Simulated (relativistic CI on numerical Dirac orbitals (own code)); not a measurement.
**Radial parameters of Th VII**

Calculated at this level of theory: Dirac-Coulomb-Breit CI, orbitals from a KLI potential per configuration, model QED (radiative potential, 1s self-energy scaled to tabulated hydrogen-like ionisation energies), unscaled Slater integrals (own radial code, finite nucleus).

Slater integrals F^k, G^k are unscaled and averaged over j, outside the closed core [Xe] 4f14 5d10; ζ comes from projecting the Hamiltonian with its Breit term on Σ l·s of the shell.

- 6s2 6p4: F^2(6p,6p) = 62485, ζ(6p) = 50565 cm⁻¹; <r>(6p) = 1.734, <r^2>(6p) = 3.346 (bohr units).
- 6s 6p5: G^1(6s,6p) = 77923, ζ(6p) = 50039 cm⁻¹; <r>(6s) = 1.486, <r^2>(6s) = 2.452, <r>(6p) = 1.73, <r^2>(6p) = 3.333 (bohr units).
- 6s2 6p3 6d: F^2(6p,6p) = 62685, ζ(6p) = 51400, F^2(6p,6d) = 50290, G^1(6p,6d) = 55319, G^3(6p,6d) = 35658, ζ(6d) = 3477.9 cm⁻¹; <r>(6p) = 1.726, <r^2>(6p) = 3.319, <r>(6d) = 2.21, <r^2>(6d) = 5.443 (bohr units).

Averages of the first 10 configurations, taken without configuration mixing, which lowers the lowest level and can move excited configurations by several eV; other configurations of the list can lie among them:

```csv
Configuration,Parity,States,Average energy above the lowest level (eV)
6s2 6p4,even,15,7.9
6s 6p5,odd,12,34.4
6s2 6p3 6d,odd,200,36.1
6s2 6p3 5f,even,280,27.3
6p6,even,1,63.8
6s2 6p3 6f,even,280,59.0
6s 6p4 6d,even,300,61.7
6s2 6p3 7s,odd,40,42.0
6s2 6p2 5f 6d,odd,2100,55.1
6s2 6p3 6g,odd,360,74.2
```

Cost: the calculation behind this took 2.2 s on one thread of Intel Xeon 6975P-C (Granite Rapids). The host was shared, so the time is rough.
